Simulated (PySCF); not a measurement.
Intended: BaF2, triplet, geometry from GFN2-xTB (such geometries of metal compounds can be far from the true shape) (a higher spin typed on purpose: for a closed-shell molecule this is an excited state) (core potentials on Ba), HF/def2-SVP, IEF-PCM(water) (PySCF).

Input for PySCF:
```python
from pyscf import gto, scf, solvent

mol = gto.M(
    atom='''
Ba    0.000000    0.000000    0.000000
F    -0.000000   -0.000000   -2.065829
F     0.000000    0.000000    2.065829
''',
    basis='def2-svp',
    ecp={'Ba': 'def2-svp'},
    charge=0,
    spin=2,
    verbose=4,
)

mf = scf.UHF(mol)
mf = mf.PCM()
mf.with_solvent.method = 'IEFPCM-SMD'
mf.with_solvent.eps = 78.3553
mf.kernel()
```

The log (banner, timings and long lists left out):

```
[INPUT]  2 F      0.000000000000   0.000000000000  -2.065829000000 AA    0.000000000000   0.000000000000  -3.903851030184 Bohr   0.0
[INPUT]  3 F      0.000000000000   0.000000000000   2.065829000000 AA    0.000000000000   0.000000000000   3.903851030184 Bohr   0.0

nuclear repulsion = 56.4826880675313
number of shells = 21
number of NR pGTOs = 97
number of NR cGTOs = 51
basis = def2-svp
ecp = {'Ba': 'def2-svp'}

******** <class 'pyscf.solvent._attach_solvent.PCMUHF'> ********
method = PCMUHF
initial guess = minao
damping factor = 0
level_shift factor = 0
DIIS = <class 'pyscf.scf.diis.CDIIS'>
diis_start_cycle = 1
diis_space = 8
diis_damp = 0
SCF conv_tol = 1e-09
SCF conv_tol_grad = None
SCF max_cycles = 50
direct_scf = True
direct_scf_tol = 1e-13
number electrons alpha = 15  beta = 13
******** <class 'pyscf.solvent.pcm.PCM'> (In testing) ********

WARN: PCM is an experimental feature. It is still in testing.
Features and APIs may be changed in the future.

lebedev_order = 29 (302 grids per sphere)
eps = 78.3553
frozen = False
Set gradient conv threshold to 3.16228e-05
Traceback (most recent call last):
  File "input.py", line 20, in <module>
  File "<string>", line 2, in kernel
  File "site-packages/pyscf/scf/hf.py", line 2099, in scf
  File "site-packages/pyscf/scf/hf.py", line 132, in kernel
  File "site-packages/pyscf/solvent/_attach_solvent.py", line 88, in get_veff
  File "site-packages/pyscf/solvent/ddcosmo.py", line 764, in kernel
  File "site-packages/pyscf/solvent/pcm.py", line 470, in _get_vind
  File "site-packages/pyscf/solvent/pcm.py", line 445, in build
RuntimeError: Unknown implicit solvent model: IEFPCM-SMD
```

Q: Find the mistake and give the fix.

A: The model's name is misspelt. The program stops before any SCF cycle: `RuntimeError: Unknown implicit solvent model: IEFPCM-SMD`. Mend: 'IEF-PCM'.
```diff
 mf = mf.PCM()
-mf.with_solvent.method = 'IEFPCM-SMD'
+mf.with_solvent.method = 'IEF-PCM'
 mf.with_solvent.eps = 78.3553
```
The mended run converges to -223.69583 Eh.
